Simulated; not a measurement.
Consider the formal exchange of groups at the Si–Al bond: `C#C[SiH](O)[AlH][CH3]` + `C=O` → `C#C[SiH2]O` + `[CH3][AlH][CH]=O`.

Gas-phase electronic energies from the program, PBE0-D4/def2-TZVP geometries. CCSD(T)/CBS is the MP2 limit (def2-TZVPP, def2-QZVPP) plus CCSD(T) − MP2 in def2-TZVPP, frozen cores. This one scheme is used for every species. Each species was taken in one conformer, which may not be the lowest.

`C#C[SiH](O)[AlH][CH3]`:

```xyz
13

C    -0.327   -0.908   -2.650
C     0.364   -0.370   -1.818
Si    1.337    0.441   -0.487
O     2.658   -0.484   -0.100
Al   -0.040    0.645    1.555
C    -1.892    0.036    1.506
H    -0.933   -1.381   -3.389
H     1.772    1.740   -1.087
H     3.262   -0.701   -0.813
H     0.601    1.276    2.869
H    -2.441    0.545    0.706
H    -2.429    0.193    2.444
H    -1.931   -1.032    1.263
```

`C=O`:

```xyz
4

C     0.002    0.003   -0.003
O    -0.577   -0.696    0.775
H    -0.275    0.045   -1.076
H     0.850    0.648    0.304
```

`C#C[SiH2]O`:

Cartesian coordinates in Å:
```
C 1.652 -0.650 1.231
C 0.703 -0.452 0.514
Si -0.748 -0.139 -0.554
O -0.767 1.411 -1.095
H 2.494 -0.829 1.862
H -1.955 -0.462 0.246
H -0.675 -0.992 -1.759
H -0.704 2.112 -0.446
```

`[CH3][AlH][CH]=O`:

```xyz
9

C    -1.135   -0.418    0.909
Al   -0.125    0.735   -0.282
C     1.626   -0.003   -1.005
O     1.922   -1.145   -0.723
H    -1.209    0.022    1.909
H    -0.665   -1.399    1.004
H    -2.161   -0.558    0.555
H    -0.591    2.194   -0.714
H     2.338    0.572   -1.654
```

```json
{"level": "MP2/def2-TZVPP", "ΔE (eV)": "0.09"}
{"level": "MP2/CBS(def2)", "ΔE (eV)": "0.08"}
```

Task: What does CCSD(T)/CBS give? (Best estimate.)

Result: Computed: +0.11 eV. The listed levels differ from it by -0.02, -0.03 eV.

Largest T1 diagnostic among the species: 0.015.

In def2-TZVPP, CCSD(T) changes the Hartree–Fock value by +0.07 eV (the triples alone add +0.01 eV) and MP2 changes it by +0.04 eV. The D4 term adds +0.05 eV with B3LYP and +0.03 eV with PBE0; it sums over pairs of atoms, weighted by their polarisabilities, and B3LYP, whose exchange is more repulsive, gets the larger term.

B3LYP here is the variant with VWN-RPA as its local correlation; programs differ in this.

CCSD(T)/CBS has its own doubt, a few kJ/mol and more with outer-core shells, so smaller differences from it don't rank the levels.

Wall-clock times of runs on species here (4 to 13 atoms): PBE0-D4/def2-TZVPP single point (4 runs), 0.35 to 4.3 s each on 2 to 4 threads; CCSD(T)/def2-QZVPP single point, 7 s on 2 threads; MP2/def2-QZVPP single point (3 runs), 16 to 34 s each on 2 to 4 threads; PBE0-D4/def2-TZVP relaxation (4 runs), 4.1 to 48 s each on 2 to 4 threads; CCSD(T)/def2-TZVPP single point (4 runs), 1 s to 16 min each on 2 to 4 threads; PBE0-D4/def2-TZVP vibrational analysis (3 runs), 4 s to 2.2 min each on 2 threads. They ran on Arm Neoverse V1 or Arm Neoverse V2 (where recorded). Some hosts were shared, so the times are rough. The program was a development build.
